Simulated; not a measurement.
C6H12O can be A, `C=COCCCC`, or B, `CCC(C)C(C)=O`.

Calculated with an electronic-structure code (gas phase, PBE0-D4/def2-TZVP geometries, no zero-point term in ΔE). CCSD(T)/CBS adds triple-zeta CCSD(T) − MP2 to the extrapolated MP2 energy (def2 sets, frozen cores). Functionals use def2-TZVPP. B3LYP here is the variant with VWN-RPA as its local correlation; programs differ in this. One conformer a species, not always the lowest.

Task: Which isomer does CCSD(T)/CBS put lower? Give the gap. (An estimate is asked.)

Result: The calculation gave: B, by 23.8 kcal/mol.

Task: Give E(B) − E(A) in kcal/mol with B3LYP-D4, PBE-D4, MP2/def2-TZVPP, HF/def2-TZVPP, r2SCAN-D4, B2PLYP, CCSD(T)/def2-TZVPP. (An estimate is asked.)

Result: The calculation gave: B3LYP-D4 -22.8, PBE-D4 -23.4, MP2/def2-TZVPP -25.7, HF/def2-TZVPP -23.5, r2SCAN-D4 -23.9, B2PLYP -23.3, CCSD(T)/def2-TZVPP -24.2. None reverses the order clearly.

Largest T1 diagnostic: 0.012.

The D4 term adds −1.1 kcal/mol with B3LYP and −0.6 kcal/mol with PBE0; it sums over pairs of atoms, weighted by their polarisabilities, and B3LYP, whose exchange is more repulsive, gets the larger term.

Wall times of runs on species here (19 atoms): r2SCAN-D4/def2-TZVPP single point (2 runs), 6 to 10 s each; PBE0-D4/def2-TZVP relaxation (2 runs), 37 to 42 s each. They ran on one NVIDIA H100 GPU, with 2 threads of AMD EPYC 7R13. The hosts and some GPUs were shared, and the program was a development build.
